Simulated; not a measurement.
`N[Si]1(F)CN1` + H₂ → `F[SiH]1CN1` + NH₃ at 400 K and 1 bar (hydrogenolysis of the Si–N bond).

Isolated molecules relaxed with PBE0-D4/def2-TZVP; ΔE leaves out vibrations. CCSD(T)/CBS adds triple-zeta CCSD(T) − MP2 to the extrapolated MP2 energy (def2 sets, frozen cores). This one scheme is used for every species. Each species was taken in one conformer, which may not be the lowest.

| species | CCSD(T)/CBS energy (Eh) | H − E (kJ/mol) | S (J/(mol·K)) |
| --- | --- | --- | --- |
| `N[Si]1(F)CN1` | -539.41369 | 220.2 | 360.2 |
| H₂ | -1.17544 | 38.0 | 139.0 |
| `F[SiH]1CN1` | -484.06067 | 165.0 | 316.6 |
| NH₃ | -56.50880 | 104.2 | 203.1 |

H − E and S are ideal-gas, rigid-rotor, harmonic terms from PBE0-D4/def2-TZVP, for one conformer and one mirror image of each species. For small species the MP2-based limit differs from directly extrapolated CCSD(T) by up to some mEh (0.8 for H₂); such offsets cancel only in part. 1 Eh = 2625.50 kJ/mol, R = 8.31446 J/(mol·K).

Problem. By hand: ΔE, ΔH, ΔS and ΔG.

Solution. ΔE = (-484.06067) + (-56.50880) − (-539.41369) − (-1.17544) = 0.01966 Eh = 51.6 kJ/mol. Δ(H − E) = 165.0 + 104.2 − 220.2 − 38.0 = 11.0, so ΔH = 62.6 kJ/mol. ΔS = 316.6 + 203.1 − 360.2 − 139.0 = 20.5 J/(mol·K). ΔG = 62.6 − 400 × (20.5)/1000 = 54.4 kJ/mol.

Problem. By hand: the equilibrium constant, and the temperature at which ΔG would vanish if ΔH and ΔS stayed fixed.

Solution. log₁₀ K = −ΔG/(RT ln 10) = -7.1. ΔG = 0 at ΔH/ΔS = 3054 K, far beyond where these terms or the molecules hold.

ΔH outweighs TΔS. A doubt of 5 kJ/mol in ΔE shifts log₁₀ K by 0.7 here. Other conformers and mirror images would add mixing entropy, several J/(mol·K) or more a flexible species. These are equilibria of isolated gas molecules and say nothing of rates. Largest T1 diagnostic: 0.012 (customary marks: 0.02 for closed shells, 0.045 for open ones).

Wall times of runs on species here (2 to 10 atoms): PBE0-D4/def2-TZVP relaxation (4 runs), 0.15 to 24 s each; PBE0-D4/def2-TZVP vibrational analysis (4 runs), 0.15 to 79 s each. They ran on 2 to 4 threads of various AMD EPYC, Arm Neoverse and Intel Xeon processors (where recorded). Some hosts were shared, and the program was a development build.
